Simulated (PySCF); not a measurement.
Isomers of C4H13NSi2, from PBE0-D3(BJ)/def2-SVP geometry optimisation, gas phase (PySCF 2.14.0). One conformer each, no zero-point energy, no frequencies.

Question: Which isomer lies lower at this level?
A. `[SiH3:1][NH:2][SiH2:3][CH:4]1[CH2:5][CH2:6][CH2:7]1` with Si1–N2–Si3–C4 -16°, N2–Si3–C4–C5 71°, Si3–C4–C5–C6 99°, C4–C5–C6–C7 17°, C5–C6–C7–C4 -17°, Si3–C4–C7–C6 -100°: A = 3139, B = 1045, C = 863.4 MHz, dipole 0.17 D
B. `[SiH3:1][SiH2:2][N:3]1[CH2:4][CH2:5][CH2:6][CH2:7]1` with Si1–Si2–N3–C4 164°, Si2–N3–C4–C5 -159°, N3–C4–C5–C6 -23°, C4–C5–C6–C7 -1°, C5–C6–C7–N3 24°: A = 3489, B = 960.8, C = 815.9 MHz, dipole 1.35 D

Answer: A. That is `[SiH3]N[SiH2]C1CCC1`, 5.8 kcal/mol below the other.

```tsv
SMILES	mapped SMILES	E (Eh)	relative (kcal/mol)	relative (kJ/mol)	dipole (D)
[SiH3]N[SiH2]C1CCC1	[SiH3:1][NH:2][SiH2:3][CH:4]1[CH2:5][CH2:6][CH2:7]1	-793.17563	0.0	0.0	0.17
[SiH3][SiH2]N1CCCC1	[SiH3:1][SiH2:2][N:3]1[CH2:4][CH2:5][CH2:6][CH2:7]1	-793.16636	5.8	24.3	1.35
```

As drawn, the lower has a four-membered ring, an N–H bond and an Si–C bond, which the higher lacks; the higher has an Si–Si bond, which the lower lacks.

Run times: of two timed runs behind this (PBE0-D3(BJ)/def2-SVP geometry optimisation; inputs of 20 atoms), the shorter needed 2.5 min of wall time and the longer 5.1 min, on one thread of Arm Neoverse V2 (where recorded). Some hosts were shared with other jobs, which can slow a run.
